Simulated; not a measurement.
**CHAlO2: structure from calculated spectroscopic constants**

These gas-phase data were calculated for one isomer of CHAlO2 at PBE0-D3(BJ)/pcseg-1 (harmonic, unscaled wavenumbers; equilibrium rotational constants with average atomic masses):

```
rotational constants            : 23.91, 4.623, 3.874 GHz
all wavenumbers above 1500 cm⁻¹ : 1990, 1922
```

Candidates:

(1) `O=[C]1[O][AlH]1`, a singlet
(2) `O=C[O][Al]`, a singlet

Which structure fits?

Candidate (1). No mode falls between 2750 and 3290 cm⁻¹, where the C–H stretch of (2) would stand.

The same quantities for all candidates:

```
     rotational constants (GHz)  wavenumbers above 1500 cm⁻¹  E above the lowest, PBE0-D3(BJ)/pcseg-1 (kcal/mol)
(1)         23.91, 4.623, 3.874                   1990, 1922                                                36.6
(2)          22.5, 3.891, 3.318                   3054, 1817                                                 0.0
```

Harmonic stretches to hydrogen usually lie a few per cent above observed fundamentals. Each candidate is one conformer. Programs: an electronic-structure code.

Time and hardware: 4 timed runs behind this (inputs of 5 atoms) took 5.4 to 19 s of wall time each, on one thread of AMD EPYC 9R45 (Zen 5). Launch command: `dft run input.yaml --threads 1 --pin off --max-ram 2610MiB --events-out events.jsonl --progress --plain --runs-dir runs`. The hosts were shared, and the program was a development build.
